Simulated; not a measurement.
Results of a calculation; reference values are marked as such.
Rb I, 37 electrons, occupied as [Kr] 5s1 (the NIST ground configuration).

Level of theory: Dirac Kohn-Sham, XLYP, spin-unpolarised, spherical densities, finite nucleus; Fermi nuclear charge, rms radius 4.2036 fm (a radial shooting solver on a logarithmic mesh with Libxc functionals).

Energy parts (eV):
| part | energy |
|---|---|
| total | -81151.541 |
| kinetic | 83466.234 |
| electron-nucleus | -195918.787 |
| Hartree | 34067.001 |
| exchange-correlation | -2765.989 |

Orbitals (lengths in bohr, moments of r in powers of bohr; r(90%) holds 90 % of the orbital's charge):
| orbital | occ. | eigenvalue (eV) | <1/r> | <r^2> | r(90%) | small-component weight |
|---|---|---|---|---|---|---|
| 1s1/2 | 2 | -15032.79 | 37.88 | 0.002187 | 0.0721 | 1.81e-02 |
| 2s1/2 | 2 | -2007.618 | 8.503 | 0.03722 | 0.275 | 3.61e-03 |
| 2p1/2 | 2 | -1821.127 | 8.475 | 0.02845 | 0.249 | 3.61e-03 |
| 2p3/2 | 4 | -1760.287 | 8.163 | 0.02987 | 0.255 | 3.51e-03 |
| 3s1/2 | 2 | -297.4904 | 2.823 | 0.2996 | 0.759 | 8.97e-04 |
| 3p1/2 | 2 | -230.7037 | 2.711 | 0.3064 | 0.779 | 8.45e-04 |
| 3p3/2 | 4 | -221.5624 | 2.636 | 0.3189 | 0.795 | 8.20e-04 |
| 3d3/2 | 4 | -104.6533 | 2.402 | 0.3358 | 0.853 | 7.02e-04 |
| 3d5/2 | 6 | -103.1018 | 2.382 | 0.3405 | 0.859 | 6.95e-04 |
| 4s1/2 | 2 | -31.6682 | 0.9246 | 2.414 | 2.15 | 1.57e-04 |
| 4p1/2 | 2 | -16.3204 | 0.7825 | 3.382 | 2.59 | 1.16e-04 |
| 4p3/2 | 4 | -15.4346 | 0.7623 | 3.546 | 2.66 | 1.11e-04 |
| 5s1/2 | 1 | -2.1875 | 0.2460 | 30.96 | 7.86 | 1.28e-05 |

The highest occupied level is 5s1/2 at -2.187 eV. The electron density at the nucleus is 5.498e+04 e/bohr^3. For comparison, the ionisation energy in NIST's Atomic Spectra Database is 4.177 eV (measured). In exact Kohn-Sham theory the highest level is minus the ionisation energy, but local and semilocal functionals leave it too shallow, through self-interaction and a potential that decays too fast; potentials with the right tail come closer. Summed over all electrons, <r^2> = 62.86 bohr^2, which gives a Langevin (diamagnetic) susceptibility term of -49.8 x 10^-6 cm^3/mol.

Beside tabulated values, note that spin-unpolarised runs miss the spin-polarisation part of the exchange energy of open shells.

Cost: the calculation behind this took 0.11 s of wall time on one thread (processor not recorded).
